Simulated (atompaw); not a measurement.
# LDA (PW92) PAW (atompaw) dataset for tellurium, scalar-relativistic all-electron reference.

- Element: Te (Z = 52)
- Generator: atompaw 4.2.0.5
- Type: PAW
- Functional: LDA (PW92)
- Relativity: scalar-relativistic
- Frozen core: [Kr] 4d10
- Valence charge: 6
- Reference configuration: 5s1 5p5
- Partial waves: 5s (bound): rc 2.30 bohr; 5s channel at 2.55 Ry: rc 2.30 bohr; 5p (bound): rc 2.30 bohr; 5p channel at -0.05 Ry: rc 2.30 bohr; 5d channel at 0.45 Ry: rc 2.30 bohr; 5d channel at 2.65 Ry: rc 2.30 bohr
- Local potential: bessel scheme, radius 1.55 bohr
- Core correction: smooth core density matched at 1.35 bohr
- Augmentation charge: besselshape compensation charge, radius 2.15 bohr; PAW radius 2.30 bohr; waves and projectors: modrrkj vanderbiltortho

All-electron outer shells of the reference configuration (LDA (PW92), scalar-relativistic, ld1.x):

```
shell  level (eV)  outermost node (bohr)  outermost maximum (bohr)
   4p     -115.58                   0.38                      0.74
   4d      -43.03                   0.36                      0.81
   5s      -16.12                   0.91                      1.77
   5p       -6.65                   1.00                      2.14
```

**Question.** Does this generation succeed?

**Answer.** No. atompaw 4.2.0.5 stopped with "atompaw: The overlap operator has at least one negative eigenvalue!": the overlap operator built from these waves and projectors is not positive definite.

Time and hardware: the atompaw run behind this lasted 2.3 s of wall time on one thread (processor not recorded).
